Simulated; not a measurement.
Reaction (ligand exchange at a B–N bond): `OBN[SiH3]` + CH₃SH → `CSBO` + `N[SiH3]`

Program: an electronic-structure code. Geometries: PBE0-D4/def2-TZVP. ΔE: electronic, gas phase. CCSD(T)/CBS is the MP2 limit (def2-TZVPP, def2-QZVPP) plus CCSD(T) − MP2 in def2-TZVPP, frozen cores. This one scheme is used for every species. One conformer a species, not always the lowest.

```
         level  ΔE (eV)
MP2/def2-TZVPP     0.46
  HF/CBS(def2)     0.61
```

(1) What does CCSD(T)/CBS give? (Best estimate.)

Largest T1 diagnostic among the species: 0.013.

Results:

(1) The program gave: +0.48 eV. The listed levels differ from it by -0.02, 0.13 eV.

In def2-TZVPP, CCSD(T) changes the Hartree–Fock value by −0.11 eV (the triples alone add −0.03 eV) and MP2 changes it by −0.14 eV. At CCSD(T), def2-SVP lies +0.09 eV from the extrapolated value and def2-TZVPP +0.01 eV.

CCSD(T)/CBS has its own doubt, a few kJ/mol and more with outer-core shells, so smaller differences from it don't rank the levels.

Wall-clock times of runs on species here (6 to 10 atoms): PBE0-D4/def2-TZVPP single point (4 runs), 0.35 to 2.4 s each; PBE0-D4/def2-TZVP vibrational analysis (4 runs), 7.5 s to 1.7 min each. They ran on 2 to 4 threads of Arm Neoverse V2 or Intel Xeon 6975P-C. The hosts were shared, and the program was a development build.
